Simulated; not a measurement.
Values are calculated unless marked as measured or tabulated.
U IV, 89 electrons, occupied as [Hg] 5f5 6p4 (not the ground configuration). Code: a radial shooting solver on a logarithmic mesh with Libxc functionals. Model: Dirac Kohn-Sham, BLYP, spin-unpolarised, spherical densities, finite nucleus; open shells are shared between the two j in proportion to 2j + 1; Fermi nuclear charge, rms radius 5.8571 fm.

Radial electron density D(r) = 4 pi r^2 rho(r):

| r (bohr) | D(r) (e/bohr) |
|---|---|
| 0.0005468 | 10.04 |
| 0.0006314 | 12.29 |
| 0.0007351 | 15.16 |
| 0.000849 | 18.44 |
| 0.0009883 | 22.57 |
| 0.001141 | 27.21 |
| 0.001329 | 32.98 |
| 0.001535 | 39.36 |
| 0.001786 | 47.11 |
| 0.002063 | 55.46 |
| 0.002383 | 64.76 |
| 0.002774 | 75.52 |
| 0.003204 | 86.40 |
| 0.003729 | 98.30 |
| 0.004307 | 109.5 |
| 0.005014 | 120.6 |
| 0.005791 | 129.8 |
| 0.006741 | 137.2 |
| 0.007785 | 141.5 |
| 0.008991 | 142.7 |
| 0.01047 | 140.7 |
| 0.01209 | 136.3 |
| 0.01407 | 130.6 |
| 0.01625 | 126.2 |
| 0.01892 | 125.3 |
| 0.02185 | 129.7 |
| 0.02544 | 140.3 |
| 0.02938 | 154.2 |
| 0.03393 | 168.0 |
| 0.0395 | 177.1 |
| 0.04562 | 176.6 |
| 0.0531 | 166.5 |
| 0.06133 | 153.1 |
| 0.0714 | 144.0 |
| 0.08245 | 146.8 |
| 0.09599 | 159.9 |
| 0.1109 | 171.4 |
| 0.128 | 169.6 |
| 0.149 | 149.2 |
| 0.1721 | 123.1 |
| 0.2004 | 107.0 |
| 0.2314 | 110.3 |
| 0.2694 | 122.0 |
| 0.3111 | 122.5 |
| 0.3622 | 103.5 |
| 0.4183 | 75.87 |
| 0.4831 | 53.47 |
| 0.5624 | 42.29 |
| 0.6495 | 39.05 |
| 0.7562 | 35.47 |
| 0.8733 | 29.22 |
| 1.017 | 21.64 |
| 1.174 | 15.89 |
| 1.367 | 11.78 |
| 1.579 | 8.896 |
| 1.823 | 6.347 |
| 2.122 | 3.954 |
| 2.451 | 2.194 |
| 2.853 | 1.002 |
| 3.295 | 0.4058 |
| 3.836 | 0.1310 |
| 4.43 | 0.03740 |
| 5.158 | 0.008033 |
| 5.957 | 0.001491 |

D(r) has 4 maxima, at r = 0.00885, 0.0421, 0.117, 0.292 bohr, and minima at 0.0180, 0.0743, 0.209 bohr, inside which lie 2.07, 10.91, 30.16 electrons.

Run time: the calculation behind this took 0.22 s (wall time) on one thread (processor not recorded).
